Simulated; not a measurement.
In2+, 47 electrons, occupied as [Kr] 4d10 5s1 (the NIST ground configuration). Calculated with a radial shooting solver on a logarithmic mesh with Libxc functionals: Dirac Kohn-Sham, PBE, spin-unpolarised, spherical densities, point nucleus; speed of light set to 205.554 atomic units (1.5 times the physical value, a model run).

Unscreened Slater integrals over Kohn-Sham orbitals (cm^-1). Large and small components are both included.

\begin{tabular}{lr}
integral & value \\ \hline
F0(5s1/2,5s1/2) & 82706 \\
F0(5s1/2,4d5/2) & 101030 \\
G2(5s1/2,4d5/2) & 14293 \\
F0(5s1/2,4d3/2) & 101120 \\
G2(5s1/2,4d3/2) & 14079 \\
F0(5s1/2,4p3/2) & 103790 \\
G1(5s1/2,4p3/2) & 6679.1 \\
F0(4d5/2,4d5/2) & 171310 \\
F2(4d5/2,4d5/2) & 85485 \\
F4(4d5/2,4d5/2) & 56030 \\
F0(4d5/2,4d3/2) & 171800 \\
F2(4d5/2,4d3/2) & 85730 \\
G2(4d5/2,4d3/2) & 85707 \\
G4(4d5/2,4d3/2) & 56182 \\
F0(4d5/2,4p3/2) & 188520 \\
F2(4d5/2,4p3/2) & 94082 \\
G1(4d5/2,4p3/2) & 119270 \\
G3(4d5/2,4p3/2) & 73160 \\
F0(4d3/2,4d3/2) & 172290 \\
F2(4d3/2,4d3/2) & 85980 \\
F0(4d3/2,4p3/2) & 189160 \\
F2(4d3/2,4p3/2) & 94532 \\
G1(4d3/2,4p3/2) & 119940 \\
G3(4d3/2,4p3/2) & 73588 \\
F0(4p3/2,4p3/2) & 211640 \\
F2(4p3/2,4p3/2) & 110960 \\
\end{tabular}

Timing: the run behind this took 0.08 s on one thread (processor not recorded).
